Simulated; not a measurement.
Results of a calculation; reference values are marked as such.
Hs II, configuration [Rn] 5f14 6d6 7s1 (not the ground configuration). Code: a radial shooting solver on a logarithmic mesh with Libxc functionals. Model: non-relativistic Kohn-Sham, BP86, spin-polarised, spherical densities, point nucleus; open shells are filled with parallel spins first (spin-orbit coupling, left out, can overturn this in heavy ions); relativity is left out, which matters for an element this heavy.

Normalised radial functions P(r) = r R(r), r in bohr:

r,6d down
0.001674,0.0000
0.002706,0.0001
0.004373,0.0005
0.007067,0.0021
0.01142,0.0076
0.01846,0.0248
0.02983,0.0695
0.04821,0.1491
0.0779,0.1907
0.1259,0.0137
0.2035,-0.2586
0.3288,0.0135
0.5314,0.3923
0.8588,-0.1922
1.388,-0.7962
2.243,-0.6244
3.625,-0.2296
5.858,-0.0351
9.466,-0.0014

6d down: eigenvalue -13.777 eV, 3 radial nodes at r = 0.129, 0.325, 0.770 bohr, <r> = 1.92 bohr, 90 % of the charge inside 2.92 bohr.

Timing: the run behind this took 0.37 s of wall time on one thread (processor not recorded).
